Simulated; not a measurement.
Program: an electronic-structure code. Geometries: PBE0-D4/def2-TZVP. ΔE: electronic, gas phase. CBS: MP2 limit from def2 TZ/QZ plus the TZ coupled-cluster correction, frozen cores. DFT in def2-TZVPP. B3LYP here is the variant with VWN-RPA as its local correlation; programs differ in this. HSE06 is defined as in plane-wave codes. For Ge outer-core shells are correlated without core-valence functions, which leaves a few kJ/mol of doubt a bond. Scalar relativity is left out up to krypton. Each species was taken in one conformer, which may not be the lowest.

`[SiH3][NH][AlH][Cl]` + `N[CH2][GeH3]` → `[SiH3]N[CH2][GeH3]` + `[NH2][AlH][Cl]`  (ligand exchange at the Si–N bond)

`[SiH3][NH][AlH][Cl]`:

```xyz
9

Si   -0.965    0.554   -0.890
N     0.009   -0.652   -0.119
Al    1.227   -0.550    1.162
Cl    1.668    1.321    1.989
H    -0.709    0.605   -2.356
H    -2.417    0.282   -0.704
H    -0.630    1.866   -0.287
H    -0.149   -1.590   -0.468
H     1.966   -1.838    1.673
```

`N[CH2][GeH3]`:

Z-matrix (Å, degrees):
```
C
Ge 1 1.966
N 1 1.455 2 109.9
H 1 1.093 2 106.8 3 118.0
H 1 1.100 2 108.8 3 -126.9
H 2 1.540 1 110.4 3 173.0
H 2 1.542 1 108.9 3 53.8
H 2 1.536 1 110.6 3 -65.7
H 3 1.013 1 111.1 2 176.9
H 3 1.012 1 111.0 2 -64.1
```

`[SiH3]N[CH2][GeH3]`:

```xyz
13

Si    0.565    1.003   -1.915
N    -0.318    0.231   -0.659
C     0.103    0.262    0.727
Ge   -0.494   -1.350    1.690
H    -0.103    0.666   -3.199
H     0.647    2.491   -1.800
H     1.962    0.493   -1.893
H    -1.310    0.101   -0.786
H     1.196    0.274    0.768
H    -0.238    1.155    1.268
H     0.219   -2.591    1.131
H    -2.012   -1.509    1.469
H    -0.218   -1.228    3.200
```

`[NH2][AlH][Cl]`:

```xyz
6

N    -0.397   -0.850   -0.319
Al    0.421    0.573    0.306
Cl   -0.478    2.438   -0.037
H    -0.058   -1.792   -0.214
H    -1.264   -0.839   -0.830
H     1.775    0.471    1.095
```

```
             level  ΔE (kJ/mol)  difference from CCSD(T)/CBS
            PBE-D4          3.3                         -2.7
         revPBE-D4          2.7                         -3.3
        r2SCAN0-D4          5.3                         -0.7
           ωB97M-V          5.2                         -0.8
              PBE0          4.8                         -1.2
             B3LYP          2.9                         -3.1
           r2SCANh          5.1                         -0.9
             HSE06          4.9                         -1.1
         CAM-B3LYP          2.4                         -3.6
       HF/def2-SVP          9.6                          3.6
      MP2/def2-SVP          7.1                          1.1
  CCSD(T)/def2-SVP          8.4                          2.4
     HF/def2-TZVPP          7.1                          1.1
   CCSD/def2-TZVPP          6.7                          0.7
CCSD(T)/def2-TZVPP          6.9                          0.9
     HF/def2-QZVPP          7.1                          1.1
       CCSD(T)/CBS          6.0                            0
```

Largest T1 diagnostic among the species: 0.011.

Leaving LDA and LC-ωPBE aside and taking each functional with its dispersion term where it has one, the values, not all of them listed here, spread over 4.6 kJ/mol, from BLYP-D4 to PBE-QIDH.

CCSD(T)/CBS has its own doubt, a few kJ/mol and more with outer-core shells, so smaller differences from it don't rank the levels.

Wall times of runs on species here (6 to 13 atoms): BLYP-D4/def2-TZVPP single point (4 runs), 0.95 to 3.9 s each; LC-wPBE/def2-TZVPP single point (3 runs), 2.5 to 4.8 s each; r2SCAN0-D4/def2-TZVPP single point (4 runs), 3.7 to 10 s each; B97M-V/def2-TZVPP single point (4 runs), 5 to 16 s each; PBE0-D4/def2-TZVP relaxation (4 runs), 21 to 74 s each; PBE0-D4/def2-TZVP vibrational analysis (4 runs), 23 s to 3.2 min each. They ran on 2 to 4 threads of Arm Neoverse V1 or Intel Xeon Platinum 8488C (where recorded). Some hosts were shared with other jobs. The program was a development build.
